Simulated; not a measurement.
Results of a calculation; reference values are marked as such.
The table gives one normalised radial function P(r) = r R(r) (large component) of No31+ in [Kr] 4d10 4f14 5s2 5p4 5d3 6s2 (r in bohr). Code: a radial shooting solver on a logarithmic mesh with Libxc functionals. Model: Dirac Kohn-Sham, PBE, spin-unpolarised, spherical densities, finite nucleus; open shells fill j = l - 1/2 first; Fermi nuclear charge, rms radius 5.9 fm (estimated from 0.836 A^(1/3) + 0.57 fm).

| r | P |
|---|---|
| 0.001921 | 0.0007 |
| 0.002911 | 0.0017 |
| 0.004378 | 0.0043 |
| 0.006584 | 0.0108 |
| 0.009901 | 0.0274 |
| 0.01489 | 0.0679 |
| 0.02239 | 0.1586 |
| 0.03367 | 0.3312 |
| 0.05104 | 0.5740 |
| 0.07676 | 0.6811 |
| 0.1154 | 0.2702 |
| 0.1736 | -0.6370 |
| 0.261 | -0.8410 |
| 0.3925 | 0.5144 |
| 0.5903 | 1.5525 |
| 0.8948 | 0.7921 |
| 1.346 | 0.0932 |
| 2.024 | 0.0015 |

Which n and l does it have? It may be an empty orbital.

Answer. n = 5, l = 2: the number of nodes gives n - l - 1 = 2, the rise at small r points to l (for j = l - 1/2 the large component starts outside the nucleus as r^gamma with gamma = sqrt(l^2 - (Z/c)^2) = 1.86 and the r^(l+1) term takes over further out; the orbital of l - 1 with the same j starts with the same power, but with a larger coefficient, and does not steepen), and the extent must fit the shell. The curve is that of 5d3/2; the two j differ most near the nucleus, where j = l - 1/2 has the larger amplitude, and in heavy atoms j = l - 1/2 is also the more compact. 5d3/2: eigenvalue -969.57 eV, 2 radial nodes at r = 0.132, 0.347 bohr, <r> = 0.606 bohr, 90 % of the charge inside 0.858 bohr.

Timing: the run behind this took 0.18 s on one thread (processor not recorded).
